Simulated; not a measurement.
Gas-phase electronic energies from the program, PBE0-D4/def2-TZVP geometries. CBS: MP2 limit from def2 TZ/QZ plus the TZ coupled-cluster correction, frozen cores. Functionals use def2-TZVPP. B3LYP here is the variant with VWN-RPA as its local correlation; programs differ in this. For Ge outer-core shells are correlated without core-valence functions, which leaves a few kJ/mol of doubt a bond. Scalar relativity is left out up to krypton. Each species was taken in one conformer, which may not be the lowest.

Consider the ligand exchange at the Si–N bond: `F[SiH](Cl)[NH][GeH3]` + `C[SiH](S)Cl` → `C[Si@@H](Cl)S[Si@@H](F)Cl` + `[NH2][GeH3]`.

Is it downhill or uphill in electronic energy at CCSD(T)/CBS, and by how much? (Estimate.)

The program gave: Uphill: ΔE = +0.19 eV.

What do these levels give: B3LYP-D4, ωB97X-V, PBE, HF/def2-TZVPP, SCS-MP2/def2-TZVPP, CCSD/def2-TZVPP, HF/def2-QZVPP, MP2/def2-QZVPP, SCS-MP2/def2-QZVPP, HF/CBS(def2), MP2/CBS(def2), CCSD/CBS(def2)? (Best estimate.)

Computed: B3LYP-D4 0.16, ωB97X-V 0.19, PBE 0.12, HF/def2-TZVPP 0.38, SCS-MP2/def2-TZVPP 0.24, CCSD/def2-TZVPP 0.27, HF/def2-QZVPP 0.39, MP2/def2-QZVPP 0.17, SCS-MP2/def2-QZVPP 0.22, HF/CBS(def2) 0.40, MP2/CBS(def2) 0.14, CCSD/CBS(def2) 0.23 eV.

Largest T1 diagnostic among the species: 0.011.

From PBE to PBE0 (25 % exact exchange), in def2-TZVPP and without D4, ΔE moves by +0.04 eV. In def2-TZVPP, CCSD(T) changes the Hartree–Fock value by −0.15 eV (the triples alone add −0.04 eV) and MP2 changes it by −0.19 eV. The D4 term adds −0.09 eV with B3LYP and −0.05 eV with PBE0; it sums over pairs of atoms, weighted by their polarisabilities, and B3LYP, whose exchange is more repulsive, gets the larger term.

Wall times of runs on species here (7 to 12 atoms): PBE0-D4/def2-TZVPP single point (4 runs), 1.4 to 13 s each on 2 to 4 threads, plus one NVIDIA H100 GPU for one of the runs; PBE0-D4/def2-TZVP vibrational analysis (2 runs), 38 s to 2.1 min each on 2 threads. They ran on AMD EPYC 7R13 or Arm Neoverse V1 (where recorded). Some hosts and some GPUs were shared, so the times are rough. The program was a development build.
